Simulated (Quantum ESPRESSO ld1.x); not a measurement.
Species: the plutonium ion Pu75+. Configuration: [Ar] 3d1 (the NIST ground configuration). Method: Dirac Kohn-Sham, relativistic LDA (MacDonald-Vosko exchange, VWN5 correlation), spin-unpolarised, spherical densities, point nucleus; open shells fill j = l - 1/2 first; computed with ld1.x of Quantum ESPRESSO 7.5.

Unscreened Slater integrals over Kohn-Sham orbitals (hartree). Large and small components are both included. Empty in this configuration: 3d5/2.

integral          value
F0(3d5/2,3d5/2)  7.2071
F2(3d5/2,3d5/2)  3.7494
F4(3d5/2,3d5/2)  2.4315
F0(3d5/2,3d3/2)  7.3406
F2(3d5/2,3d3/2)  3.7864
G2(3d5/2,3d3/2)  3.6558
G4(3d5/2,3d3/2)  2.3688
F0(3d5/2,3p3/2)  6.6451
F2(3d5/2,3p3/2)  3.1515
G1(3d5/2,3p3/2)  3.2042
G3(3d5/2,3p3/2)  2.1844
F0(3d5/2,3p1/2)  7.0934
G3(3d5/2,3p1/2)  2.5275
F0(3d5/2,3s1/2)  6.8268
G2(3d5/2,3s1/2)  2.7733
F0(3d3/2,3d3/2)  7.4856
F2(3d3/2,3d3/2)  3.8370
F0(3d3/2,3p3/2)  6.7496
F2(3d3/2,3p3/2)  3.1298
G1(3d3/2,3p3/2)  3.0952
G3(3d3/2,3p3/2)  2.1079
F0(3d3/2,3p1/2)  7.2239
G1(3d3/2,3p1/2)  3.8989
F0(3d3/2,3s1/2)  6.9380
G2(3d3/2,3s1/2)  2.7132
F0(3p3/2,3p3/2)  6.3323
F2(3p3/2,3p3/2)  3.1198
F0(3p3/2,3p1/2)  6.6894
G2(3p3/2,3p1/2)  3.0612
F0(3p3/2,3s1/2)  6.4688
G1(3p3/2,3s1/2)  4.1368
F0(3p1/2,3p1/2)  7.1504
F0(3p1/2,3s1/2)  6.8604
G1(3p1/2,3s1/2)  4.1536
F0(3s1/2,3s1/2)  6.6346

Timing: the run behind this took 0.82 s of wall time on one thread (processor not recorded).
